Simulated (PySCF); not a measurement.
A core-ionisation job on `C[C@H](F)CC[AsH2]`.

Method: delta-SCF UKS SCAN, pcX-2 on the ionised atom, pcseg-1 elsewhere, spin-free X2C (PySCF 2.14.0). Geometry: PBE0-D3(BJ)/def2-SVP. The input is one job of a driver script: a line of settings, then coordinates in Å.

Input:
```
{"job": {"kind": "xps"}, "charge": 0, "multiplicity": 1}
C     -2.314158     0.061168     0.383881
C     -0.860290     0.392145     0.145803
F     -0.779101     1.317876    -0.883688
C     -0.010728    -0.810901    -0.218574
C      1.418393    -0.459952    -0.605949
As     2.455097     0.352685     0.881323
H     -2.883802     0.974343     0.607270
H     -2.750934    -0.411669    -0.508897
H     -2.420209    -0.630809     1.232400
H     -0.440365     0.884701     1.043656
H     -0.497967    -1.335621    -1.059438
H     -0.020982    -1.508673     0.636341
H      1.965491    -1.372226    -0.888565
H      1.420972     0.214442    -1.472715
H      1.995263     1.786855     0.636057
H      3.720794     0.560372     0.056435
```

Output:
```
ground state, core basis on atom 0 (C), 178 functions
  cycle   1  E = -2513.62781419  |g| = 5.66e-01
  cycle   2  E = -2513.55422396  |g| = 8.25e-01
  cycle   3  E = -2513.69775560  |g| = 1.01e-01
  cycle   4  E = -2513.69975234  |g| = 4.01e-02
  cycle   5  E = -2513.70008018  |g| = 8.26e-03
  cycle   6  E = -2513.70009572  |g| = 3.92e-03
  cycle   7  E = -2513.70010020  |g| = 1.35e-03
  cycle   8  E = -2513.70009974  |g| = 2.43e-04
  E(ground) = -2513.60771496 Eh
hole in C 1s of atom 0
  cycle   1  E = -2502.45349317  |g| = 1.50e+00
  cycle   2  E = -2499.95118326  |g| = 2.26e+00
  cycle   3  E = -2502.82969387  |g| = 5.45e-01
  cycle   4  E = -2502.98143798  |g| = 2.60e-01
  cycle   5  E = -2503.00365153  |g| = 1.28e-01
  cycle   6  E = -2503.00846169  |g| = 3.97e-02
  cycle   7  E = -2503.00916362  |g| = 9.34e-03
  cycle   8  E = -2503.00921317  |g| = 3.88e-03
  cycle   9  E = -2503.00922591  |g| = 1.93e-03
  cycle  10  E = -2503.00922256  |g| = 8.26e-04
  cycle  11  E = -2503.00922286  |g| = 2.16e-04
  E(ion) = -2502.91610851 Eh   <S^2> = 0.7673   hole on atom = 1.000   binding energy = 290.933 eV
ground state, core basis on atom 1 (C), 178 functions
  cycle   1  E = -2513.70515708  |g| = 5.95e-02
  cycle   2  E = -2513.70510627  |g| = 2.56e-02
  cycle   3  E = -2513.70514917  |g| = 2.30e-02
  cycle   4  E = -2513.70526207  |g| = 4.91e-03
  cycle   5  E = -2513.70526613  |g| = 5.83e-04
  cycle   6  E = -2513.70526002  |g| = 7.04e-05
  E(ground) = -2513.61246013 Eh
hole in C 1s of atom 1
  cycle   1  E = -2502.38108082  |g| = 1.51e+00
  cycle   2  E = -2499.19882953  |g| = 2.69e+00
  cycle   3  E = -2502.63191862  |g| = 8.32e-01
  cycle   4  E = -2502.85548772  |g| = 4.91e-01
  cycle   5  E = -2502.93560868  |g| = 1.31e-01
  cycle   6  E = -2502.94057489  |g| = 4.30e-02
  cycle   7  E = -2502.94157655  |g| = 9.77e-03
  cycle   8  E = -2502.94164248  |g| = 3.49e-03
  cycle   9  E = -2502.94164957  |g| = 1.95e-03
  cycle  10  E = -2502.94165392  |g| = 1.07e-03
  cycle  11  E = -2502.94165289  |g| = 4.79e-04
  E(ion) = -2502.84926495 Eh   <S^2> = 0.7722   hole on atom = 1.000   binding energy = 292.881 eV
ground state, core basis on atom 2 (F), 178 functions
  cycle   1  E = -2513.74461024  |g| = 1.16e-01
  cycle   2  E = -2513.74434096  |g| = 5.48e-02
  cycle   3  E = -2513.74425926  |g| = 6.14e-02
  cycle   4  E = -2513.74477258  |g| = 4.96e-03
  cycle   5  E = -2513.74477832  |g| = 3.35e-04
  E(ground) = -2513.65482432 Eh
hole in F 1s of atom 2
  cycle   1  E = -2487.41090569  |g| = 2.58e+00
  cycle   2  E = -2485.72557399  |g| = 2.55e+00
  cycle   3  E = -2487.59076293  |g| = 1.09e+00
  cycle   4  E = -2488.27984977  |g| = 2.85e-01
  cycle   5  E = -2488.30139190  |g| = 1.13e-01
  cycle   6  E = -2488.30689510  |g| = 4.22e-02
  cycle   7  E = -2488.30780199  |g| = 1.01e-02
  cycle   8  E = -2488.30785757  |g| = 4.06e-03
  cycle   9  E = -2488.30786837  |g| = 9.13e-04
  cycle  10  E = -2488.30786783  |g| = 3.21e-04
  E(ion) = -2488.22356391 Eh   <S^2> = 0.7570   hole on atom = 1.000   binding energy = 692.020 eV
ground state, core basis on atom 3 (C), 178 functions
  cycle   1  E = -2513.70044839  |g| = 7.77e-02
  cycle   2  E = -2513.69959259  |g| = 9.12e-02
  cycle   3  E = -2513.70081395  |g| = 2.37e-02
  cycle   4  E = -2513.70090358  |g| = 5.18e-03
  cycle   5  E = -2513.70090721  |g| = 6.89e-04
  cycle   6  E = -2513.70091042  |g| = 1.34e-04
  E(ground) = -2513.60852137 Eh
hole in C 1s of atom 3
  cycle   1  E = -2502.44383748  |g| = 1.51e+00
  cycle   2  E = -2501.53984935  |g| = 1.97e+00
  cycle   3  E = -2502.94614557  |g| = 3.96e-01
  cycle   4  E = -2502.98956427  |g| = 2.56e-01
  cycle   5  E = -2503.01219915  |g| = 6.47e-02
  cycle   6  E = -2503.01352633  |g| = 1.58e-02
  cycle   7  E = -2503.01362752  |g| = 8.19e-03
  cycle   8  E = -2503.01366505  |g| = 2.98e-03
  cycle   9  E = -2503.01366964  |g| = 1.22e-03
  cycle  10  E = -2503.01367232  |g| = 6.23e-04
  cycle  11  E = -2503.01367125  |g| = 1.50e-04
  E(ion) = -2502.92047219 Eh   <S^2> = 0.7690   hole on atom = 1.000   binding energy = 290.837 eV
ground state, core basis on atom 4 (C), 178 functions
  cycle   1  E = -2513.70133239  |g| = 5.82e-02
  cycle   2  E = -2513.70128159  |g| = 2.29e-02
  cycle   3  E = -2513.70128657  |g| = 2.21e-02
  cycle   4  E = -2513.70140812  |g| = 3.09e-03
  cycle   5  E = -2513.70140790  |g| = 4.35e-04
  E(ground) = -2513.60890040 Eh
hole in C 1s of atom 4
  cycle   1  E = -2502.44354169  |g| = 1.52e+00
  cycle   2  E = -2501.48253346  |g| = 1.98e+00
  cycle   3  E = -2502.96199338  |g| = 3.80e-01
  cycle   4  E = -2503.01965097  |g| = 1.32e-01
  cycle   5  E = -2503.02788908  |g| = 4.38e-02
  cycle   6  E = -2503.02862736  |g| = 1.59e-02
  cycle   7  E = -2503.02871636  |g| = 7.60e-03
  cycle   8  E = -2503.02873994  |g| = 2.50e-03
  cycle   9  E = -2503.02874374  |g| = 9.01e-04
  cycle  10  E = -2503.02874503  |g| = 3.14e-04
  E(ion) = -2502.93540724 Eh   <S^2> = 0.7727   hole on atom = 1.000   binding energy = 290.441 eV
```

Cycles run on a coarse grid; E(ground) and E(ion) are re-evaluated on a finer one, so they differ from the last cycle. Atoms in this output count from 0.

How does the 1s binding energy of F3 follow from the two total energies?

E(ion) − E(ground) = -2488.22356391 − (-2513.65482432) = 25.431260 Eh, times 27.211386 eV gives 692.02 eV.

In short: C1s of C1 290.93 eV; C1s of C2 292.88 eV; F1s of F3 692.02 eV; C1s of C4 290.84 eV; C1s of C5 290.44 eV.

One conformer (not necessarily the lowest) at the PBE0-D3(BJ)/def2-SVP geometry, without solvent, vibrations or thermal averaging.

Cost: about 1.7 min of CPU time on one thread; the machine was shared, so the figure is rough.
Labels such as C1 count atoms from 1, the log's own numbers from 0.
